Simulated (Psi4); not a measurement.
H₉Si₄, charge +1, singlet, geometry from GFN2-xTB (a state made from the parent by changing its charge), atoms displaced at random by about 0.08 Å a coordinate; Psi4 with HF/6-31G, gradient.

Psi4 was given this input:
```
memory 2 GB

molecule {
1 1
  Si    0.00408002    2.13008019    0.16197798
  Si   -0.09775877   -0.04561877   -0.51510143
  Si   -1.92792639   -1.13354124    0.25598164
  Si    2.14367865   -0.76718764   -0.06480865
  H    -0.31623367    3.42206328   -0.56433296
  H    -0.08490641    2.58597009    1.47918375
  H    -0.29126662    0.11976750   -2.05447281
  H    -2.07558195   -2.46788369   -0.23538827
  H    -3.32139366   -0.31882806    0.11096718
  H    -1.76603655   -1.31506376    1.82931492
  H     2.30199404   -2.26376726   -0.59445344
  H     3.12896648    0.05331855   -0.74142841
  H     2.20464904   -0.96457705    1.40914393
symmetry c1
no_reorient
no_com
}

set basis 6-31g

gradient('scf')
print_variables()
```

It wrote (shortened):

```
gradient() will perform analytic gradient computation.

   => Loading Basis Set <=

    Name: 6-31G
    Role: ORBITAL
    Keyword: BASIS

         ---------------------------------------------------------
                                   SCF
               by Justin Turney, Rob Parrish, Andy Simmonett
                          and Daniel G. A. Smith
                              RHF Reference
         ---------------------------------------------------------

  ==> Geometry <==

    Molecular point group: c1
    Full point group: C1

    Geometry (in Angstrom), charge = 1, multiplicity = 1:

       Center              X                  Y                   Z               Mass
    ------------   -----------------  -----------------  -----------------  -----------------
         SI           0.004080020000     2.130080190000     0.161977980000    27.976926534650
         SI          -0.097758770000    -0.045618770000    -0.515101430000    27.976926534650
         SI          -1.927926390000    -1.133541240000     0.255981640000    27.976926534650
         SI           2.143678650000    -0.767187640000    -0.064808650000    27.976926534650
         H           -0.316233670000     3.422063280000    -0.564332960000     1.007825032230
         H           -0.084906410000     2.585970090000     1.479183750000     1.007825032230
         H           -0.291266620000     0.119767500000    -2.054472810000     1.007825032230
         H           -2.075581950000    -2.467883690000    -0.235388270000     1.007825032230
         H           -3.321393660000    -0.318828060000     0.110967180000     1.007825032230
         H           -1.766036550000    -1.315063760000     1.829314920000     1.007825032230
         H            2.301994040000    -2.263767260000    -0.594453440000     1.007825032230
         H            3.128966480000     0.053318550000    -0.741428410000     1.007825032230
         H            2.204649040000    -0.964577050000     1.409143930000     1.007825032230

  Running in c1 symmetry.

  Rotational constants: A =      0.07322  B =      0.05649  C =      0.03473 [cm^-1]
  Rotational constants: A =   2195.09331  B =   1693.48812  C =   1041.20345 [MHz]
  Nuclear repulsion =  316.316501163498515

  Charge       = 1
  Multiplicity = 1
  Electrons    = 64
  Nalpha       = 32
  Nbeta        = 32

  ==> Algorithm <==

  SCF Algorithm Type is DF.
  DIIS enabled.
  MOM disabled.
  Fractional occupation disabled.
  Guess Type is SAD.
[...]
  @DF-RHF Final Energy: -1160.40326854897125
    Total Energy =                      -1160.4032685489712549
[...]
         H           -1.766036550000    -1.315063760000     1.829314920000     1.007825032230
         H            2.301994040000    -2.263767260000    -0.594453440000     1.007825032230
         H            3.128966480000     0.053318550000    -0.741428410000     1.007825032230
         H            2.204649040000    -0.964577050000     1.409143930000     1.007825032230

  Nuclear repulsion =  316.316501163498515

  ==> Basis Set <==

  Basis Set: 6-31G
    Blend: 6-31G
    Number of shells: 46
    Number of basis functions: 70
    Number of Cartesian functions: 70
    Spherical Harmonics?: false
    Max angular momentum: 1

  ==> DFJKGrad: Density-Fitted SCF Gradients <==

    Gradient:                    1
    J tasked:                  Yes
    K tasked:                  Yes
    wK tasked:                  No
    Integrals threads:           1
    Schwarz Cutoff:          1E-12
    Fitting Condition:       1E-10

   => Auxiliary Basis Set <=

  Basis Set: (6-31G AUX)
    Blend: CC-PVDZ-JKFIT
    Number of shells: 225
    Number of basis functions: 745
    Number of Cartesian functions: 745
    Spherical Harmonics?: false
    Max angular momentum: 3

  -Total Gradient:
     Atom            X                  Y                   Z
    ------   -----------------  -----------------  -----------------
       1        0.029682687397    -0.032898713132     0.027892234178
       2       -0.026801117704     0.001195294808     0.053289296179
       3        0.059573599712    -0.012203767854    -0.066869585687
       4        0.003873797487     0.064720975351     0.001717559948
       5       -0.010329536171     0.013374574229     0.005913352730
       6       -0.007237274828    -0.004406057201    -0.043151840578
       7       -0.005498746963    -0.000037740216    -0.021325845206
       8       -0.002759570114     0.017626197034     0.016509946600
       9       -0.035519764557     0.014611548416     0.002606188439
      10       -0.000016721141    -0.006466863910     0.028440229434
      11        0.006539583912    -0.031043773906    -0.005432674195
      12       -0.006919048099    -0.013447415261     0.000786225059
      13       -0.004587888940    -0.011024258358    -0.000375086903

  Variable Map:
  ----------------------------------------------------------------------------
[...]
  Array Variable Map:
  ----------------------------------------------------------------------------
[...]
[...]
```
